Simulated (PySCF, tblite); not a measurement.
Species: C5H6O3Si2.
Geometry (GFN2-xTB, Å), atoms numbered from 1 in this order:
```xyz
16
C5H6O3Si2 angstrom
C     -3.9514    0.8371    0.3496
C     -2.9822    0.2599   -0.0654
Si    -1.5185   -0.6533   -0.7343
C     -0.1247    0.5443   -1.1834
C      0.9357    0.3250   -0.4128
O      2.1132    1.0663   -0.5291
C      3.0623    0.7278    0.2974
O      3.0067   -0.1447    1.1285
Si     0.8066   -1.0544    0.8844
O     -0.7480   -1.4580    0.4526
H     -4.7959    1.3446    0.7198
H     -1.8669   -1.6044   -1.7838
H     -0.1452    1.3076   -1.9457
H      3.9556    1.3513    0.1431
H      0.6806   -0.5866    2.2542
H      1.5645   -2.2536    0.5677
```

Theory: PBE0/pcSseg-1 in PySCF (dipole) on a GFN2-xTB geometry, gas phase.

Masses are those of the commonest isotopes; rigid-rotor values at the optimised geometry. The values belong to one conformer with, in the numbering `[CH:1]#[C:2][Si@H:3]1[CH:4]=[C:5]([O:6][CH:7]=[O:8])[SiH2:9][O:10]1`, C4–C5–O6–C7 180°, C5–O6–C7–O8 0°.

**Question.** Give the principal moments of inertia and the rotational constants in GHz.

**Answer.** Ia = 214.86, Ib = 842.09, Ic = 931.91 u·Å²; 505379 MHz·u·Å²/I gives 2352, 600.1 and 542.3 MHz, that is A = 2.3522, B = 0.6001, C = 0.5423 GHz.

**Question.** What kind of rotor is it?

**Answer.** A near-prolate asymmetric top. Ray's parameter κ = (2B − A − C)/(A − C) = -0.936; −1 is the prolate and +1 the oblate limit.

**Question.** Is it planar, by Δ = Ic − Ia − Ib?

**Answer.** Not planar: Δ = Ic − Ia − Ib = -125.04 u·Å². For a rigid frame Δ = −2 Σ m c², so Σ m c² = 62.52 u·Å² lies off the ab plane: 12.22 from hydrogen and 50.30 from heavier atoms. The atom farthest from that plane is 2.10 Å away.

**Question.** Give the other two planar moments, Paa and Pbb, and the rms extents of the mass along the axes.

**Answer.** Paa = Σ m a² = (Ib + Ic − Ia)/2 = 779.57 and Pbb = Σ m b² = (Ia + Ic − Ib)/2 = 152.33 u·Å². With the mass M = 169.99 u, the rms extents √(P/M) along a, b and c are 2.14, 0.95, 0.61 Å.

**Question.** Where do the levels up to J = 3 lie, in MHz?

**Answer.** Above 0(0,0):
J = 1: 1(0,1) 1142, 1(1,1) 2894, 1(1,0) 2952
J = 2: 2(0,2) 3426, 2(1,2) 5122, 2(1,1) 5295, 2(2,1) 10551, 2(2,0) 10553
J = 3: 3(0,3) 6848, 3(1,3) 8461, 3(1,2) 8808, 3(2,2) 13979, 3(2,1) 13986, 3(3,1) 22884, 3(3,0) 22884
Those of J = 1 are B + C, A + C and A + B.

**Question.** Predict some low-J microwave lines.

**Answer.** The dipole components are |μa| = 0.86 D, |μb| = 2.75 D, |μc| = 0.16 D. Intensities carry the squares of the components, which stand as 0.10 : 1.00 : 0.00 (a : b : c). Some lines, for components of 0.1 D or more:

```csv
type,branch,"J(Ka,Kc)",MHz,lower level (cm⁻¹)
b,Q,"3(1,2) ← 3(0,3)",1961,0.228
b,Q,"4(1,3) ← 4(0,4)",2087,0.380
a,R,"2(1,2) ← 1(1,1)",2227,0.097
a,R,"4(3,1) ← 3(3,0)",4573,0.763
b,Q,"2(2,0) ← 2(1,1)",5258,0.177
c,R,"3(1,2) ← 2(0,2)",5382,0.114
b,R,"3(2,1) ← 2(1,2)",8864,0.171
c,R,"4(2,3) ← 3(1,3)",10086,0.282
b,R,"4(2,2) ← 3(1,3)",10107,0.282
b,R,"3(3,1) ← 2(2,0)",12332,0.352
c,R,"4(3,2) ← 3(2,2)",13478,0.466
```

**Question.** Estimate the classical rotational partition function at 10 K, 25 K and 100 K.

**Answer.** Point group C1, symmetry number σ = 1; q = (√π/σ)·√((kT/h)³/(ABC)), k/h = 20836.6 MHz/K: 6090 at 10 K, 24100 at 25 K, 193000 at 100 K.

Its GFN2-xTB frequencies are all real (lowest 48 cm⁻¹). These are rigid-rotor constants of the computed structure; measured ground-state constants (B0) also hold zero-point vibration.

Hardware: an Arm Neoverse N1 with one thread, shared host with 64 logical CPUs at a one-minute load of 59. Cost: 70 s, 0.94 GiB resident at most. This is the PBE0/pcSseg-1 job that gave the dipole, with the shieldings it also computed.
